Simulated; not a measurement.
All-electron atom: Cl V in [Ne] 3s2 3p1 (the NIST ground configuration).

Calculated with a radial shooting solver on a logarithmic mesh with Libxc functionals: scalar-relativistic Kohn-Sham, PBE, spin-polarised, spherical densities, point nucleus; open shells are filled with parallel spins first.

Energy parts (eV):
part                      energy
total                 -12426.839
kinetic                12486.528
electron-nucleus      -28822.953
Hartree                 4626.143
exchange-correlation    -716.557

Orbitals (lengths in bohr, moments of r in powers of bohr; r(max) is where P^2 peaks):
orbital,occ.,eigenvalue (eV),r(max)
1s up,1,-2817.900,0.05946
1s down,1,-2817.651,0.05946
2s up,1,-316.5136,0.3611
2s down,1,-316.2596,0.3612
2p up,3,-255.7902,0.3007
2p down,3,-255.4435,0.3009
3s up,1,-74.6442,1.205
3s down,1,-72.6932,1.202
3p up,1,-60.3643,1.270
3p down,0,-58.4683,1.268

The highest occupied level is 3p up at -60.364 eV. Spin moment in Bohr magnetons: 1. Summed over all electrons, <r^2> = 8.276 bohr^2, which gives a Langevin (diamagnetic) susceptibility term of -6.55 x 10^-6 cm^3/mol. For comparison, the ionisation energy in NIST's Atomic Spectra Database is 67.7 eV (semi-empirical). In exact Kohn-Sham theory the highest level is minus the ionisation energy, but local and semilocal functionals leave it too shallow, through self-interaction and a potential that decays too fast; potentials with the right tail come closer. The density falls to 0.001 e/bohr^3 at r = 2.82 bohr.

Run time: the calculation behind this took 0.13 s (wall time) on one thread (processor not recorded).
